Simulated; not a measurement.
Species: Np3+. Configuration: [Xe] 4f14 5d10 5f4 6p6 6d2 (not the ground configuration). All-electron calculation, Dirac Kohn-Sham, LDA (Slater exchange, Perdew-Zunger correlation), spin-unpolarised, spherical densities, point nucleus; open shells fill j = l - 1/2 first. Program: a radial shooting solver on a logarithmic mesh with Libxc functionals.

X-ray form factor f0, the Fourier transform of the density (f0(0) = 90):

sin(theta)/lambda (1/angstrom),f0 (electrons)
0.05,88.973
0.1,86.161
0.15,82.207
0.2,77.797
0.25,73.420
0.3,69.324
0.4,62.169
0.5,56.133
0.6,50.892
0.8,42.331
1,35.904
1.25,29.759
1.5,24.839
2,18.028

Run time: the run behind this took 0.2 s (wall time) on one thread of AMD EPYC 7R43. The host was shared with other jobs.
